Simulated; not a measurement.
Ts I, configuration [Rn] 5f14 6d10 7s2 7p5 (a chosen configuration; the ground configuration is not known). Calculated with a radial shooting solver on a logarithmic mesh with Libxc functionals: scalar-relativistic Kohn-Sham, SCAN, spin-polarised, spherical densities, finite nucleus; open shells are filled with parallel spins first (spin-orbit coupling, left out, can overturn this in heavy ions); meta-GGA in the generalised Kohn-Sham scheme; Fermi nuclear charge, rms radius 6.13 fm (estimated from 0.836 A^(1/3) + 0.57 fm).

Local quantities along the radius. ELF = 1/(1 + alpha^2) is the electron localisation function; alpha = (tau - tau_W)/tau_unif compares the Pauli kinetic energy density with that of the uniform gas (summed over spins). tau is taken from the large components.

r (bohr)    ELF    alpha
0.001114  1.000  0.01937
0.001307  0.999  0.02312
0.001533  0.999  0.02803
0.0018    0.999  0.03456
0.002095  0.998  0.04292
0.002458  0.997  0.05509
0.002885  0.995  0.07248
0.003386  0.990  0.09799
0.003973  0.982   0.1365
0.004662  0.963   0.1959
0.005428  0.926   0.2836
0.00637   0.846   0.4269
0.007475  0.707   0.6434
0.008772  0.533   0.9366
0.01029   0.392    1.245
0.01208   0.333    1.415
0.01418   0.361    1.329
0.0165    0.461    1.081
0.01937   0.603   0.8122
0.02273   0.713   0.6346
0.02667   0.759   0.5640
0.0313    0.733   0.6030
0.03673   0.622   0.7800
0.04276   0.458    1.088
0.05018   0.351    1.360
0.05888   0.394    1.241
0.0691    0.551   0.9027
0.08109   0.677   0.6915
0.09516   0.677   0.6905
0.1108    0.542   0.9184
0.13      0.367    1.312
0.1526    0.381    1.275
0.179     0.570   0.8692
0.2101    0.694   0.6637
0.2465    0.652   0.7303
0.287     0.444    1.118
0.3368    0.295    1.544
0.3953    0.438    1.132
0.4638    0.633   0.7609
0.5443    0.632   0.7626
0.6388    0.514   0.9715
0.7496    0.433    1.145
0.8727    0.463    1.077
1.024     0.545   0.9135
1.202     0.565   0.8783
1.41      0.508   0.9842
1.655     0.453    1.098
1.942     0.449    1.109
2.261     0.494    1.012
2.653     0.577   0.8560
3.114     0.597   0.8210
3.654     0.560   0.8858
4.288     0.427    1.157
5.032     0.241    1.773
5.858     0.090    3.178
6.874     0.020    6.937
8.067     0.003    18.27
9.467     0.000    58.90

On this mesh the ELF has minima near r = 0.012, 0.050, 0.13, 0.34, 0.75, 1.9 bohr, which separate the shells, and maxima near 0.027 (0.76), 0.095 (0.68), 0.21 (0.69), 0.46 (0.63), 1.2 (0.56), 3.1 (0.60).

The run behind this took 0.5 s of wall time on one thread of Arm Neoverse V2. The host was shared with other jobs.
